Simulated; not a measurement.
Reaction (isomerisation): `C=C[C](=C)[AlH2]` → `C[C]1=C[CH2][AlH]1`

Calculated with an electronic-structure code (gas phase, PBE0-D4/def2-TZVP geometries, no zero-point term in ΔE). CCSD(T)/CBS is the MP2 limit (def2-TZVPP, def2-QZVPP) plus CCSD(T) − MP2 in def2-TZVPP, frozen cores. Functionals use def2-TZVPP. B3LYP here is the variant with VWN-RPA as its local correlation; programs differ in this. Each species was taken in one conformer, which may not be the lowest.

`C=C[C](=C)[AlH2]`:

```xyz
12

C     0.482    1.407   -1.394
C     0.836    0.249   -0.839
C     0.106   -0.430    0.228
C     0.571   -1.598    0.706
Al   -1.540    0.199    1.067
H    -0.408    1.942   -1.078
H     1.071    1.858   -2.184
H     1.741   -0.246   -1.196
H     1.482   -2.058    0.321
H     0.064   -2.141    1.498
H    -2.272    1.548    0.661
H    -2.131   -0.730    2.210
```

`C[C]1=C[CH2][AlH]1`:

```xyz
12

C    -0.214    1.228    1.534
C     0.001    0.461    0.279
C    -0.185   -0.870    0.135
C     0.098   -1.440   -1.246
Al    0.511    0.450   -1.575
H     0.705    1.731    1.850
H    -0.958    2.017    1.390
H    -0.552    0.590    2.358
H    -0.520   -1.515    0.957
H     0.897   -2.186   -1.247
H    -0.780   -1.900   -1.709
H     0.998    1.434   -2.727
```

CCSD(T)/CBS gives -0.36 eV.

(1) Another level gave -0.48 eV. Which?
A. PBE/def2-TZVPP
B. SCS-MP2/def2-TZVPP
C. B3LYP/def2-TZVPP
D. B2PLYP/def2-TZVPP

Largest T1 diagnostic among the species: 0.012.

## Answers

(1) A. PBE -0.48, SCS-MP2/def2-TZVPP -0.37, B3LYP -0.26, B2PLYP -0.32 eV.

From PBE to PBE0 (25 % exact exchange), in def2-TZVPP and without D4, ΔE moves by −0.07 eV. In def2-TZVPP, CCSD(T) changes the Hartree–Fock value by −0.22 eV (the triples alone add +0.01 eV) and MP2 changes it by −0.35 eV.

CCSD(T)/CBS has its own doubt, a few kJ/mol and more with outer-core shells, so smaller differences from it don't rank the levels.

Wall times of runs on species here (12 atoms): PBE0-D4/def2-TZVPP single point (2 runs), 2.4 to 2.9 s each; MP2/def2-QZVPP single point (2 runs), 20 to 24 s each; PBE0-D4/def2-TZVP relaxation (2 runs), 26 to 33 s each; CCSD(T)/def2-TZVPP single point (2 runs), 75 s to 2 min each. They ran on 4 threads of Arm Neoverse V1 or Intel Xeon Platinum 8375C. The hosts were shared, and the program was a development build.
